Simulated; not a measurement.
`F[Si@@H](Cl)[Si@@H](F)Cl`. Total charge 0; spin multiplicity 1.

```xyz
8

F    -1.992   -1.161    0.418
Si   -0.470   -0.799    0.725
Cl    0.677   -2.449    0.360
Si    0.285    0.869   -0.743
F    -0.661    2.149   -0.661
Cl    2.150    1.397   -0.100
H    -0.359   -0.454    2.159
H     0.371    0.449   -2.158
```

Task: What are the harmonic wavenumbers in cm⁻¹ at PBE0-D4/def2-TZVP (finite differences of forces, unscaled)? (Estimate.)

Result: Computed: 28, 65, 126, 169, 202, 246, 282, 461, 550, 579, 720, 791, 806, 828, 892, 921, 2251, 2252.

Task: Is this a minimum?

Result: Yes, all 18 modes are real.

Task: Give the ideal-gas thermochemistry at 298.15 K and 1 bar (rigid rotor, harmonic oscillator; point group C2, symmetry number 2).

Result: Zero-point energy 72.8 kJ/mol; H(298) − E = 97.2 kJ/mol; entropy 392.7 J/(mol·K), of which translation 172.7, rotation 119.2, vibration 100.9; G(298) − E = -19.9 kJ/mol. Modes under 100 cm⁻¹ are hindered rotations or soft bends, so the harmonic entropy is rough.

Wall-clock times of runs on this molecule (8 atoms): PBE0-D4/def2-TZVP relaxation, 57 s; PBE0-D4/def2-TZVP vibrational analysis, 2.7 min. They ran on 4 threads of Arm Neoverse V1. The hosts were shared, so the times are rough. The program was a development build.
